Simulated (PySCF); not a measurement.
An unknown shows these calculated signals:

1H NMR (500 MHz, computed): δ 5.28 (m, 1H), 5.26 (m, 1H), 4.97 (m, 1H), 3.94 (d, 3H), 2.65 (m, 1H), 2.33 (m, 1H), 1.89 (m, 1H), 1.88 (m, 1H), 1.49 (m, 1H).

13C{1H} NMR (computed): δ 28.7 (CH2), 11.0 (CH2), 5.2 (CH).

PySCF 2.14.0 with density-fitted response routines calculation with structure optimised with GFN2-xTB and shieldings: GIAO PBE0/pcSseg-1; averaged over atoms made equivalent by symmetry, fast rotation or ring inversion, isolated molecule, a single conformation, relativity neglected.

Chemical shifts δ = σref − σ; 1H (31.72 ppm), 13C (186.93 ppm) vs TMS, all at this level.

Which of these does the molecule contain: an ester, a Si–H bond, a non-aromatic C=C double bond, a benzene ring?

Results:


- An ester: no.
- A Si–H bond: yes (δH 3.94 (d)).
- A non-aromatic C=C double bond: no.
- A benzene ring: no.

The data belong to `[SiH3][C@@H]1CC[Si@H]1[SiH2]Cl`, C3H11ClSi3; they needn't prove each group on their own.

Carbon signals by region: 3 below 50 ppm.

Shifts are as computed. Against solution values, carbons near 30 ppm lie about +3 ppm off and those near 130 ppm about +5 ppm. Of 1211 compounds with measured shifts, 218 miss one by over three times the rms of a fit or turn the order of signals round; such compounds aren't used in these exercises. No couplings were computed; multiplicities are counted from neighbouring protons, with m where these are inequivalent, close in shift, in a saturated or five-membered ring or joined by F or P, and br s for small geminal =CH2 splittings.

Timing: the PBE0/pcSseg-1 NMR shielding run behind this (18 atoms in its input) needed 81 s on one thread of Arm Neoverse N1, with a peak memory of 0.9 GiB. The host was shared with other jobs, which can slow a run.
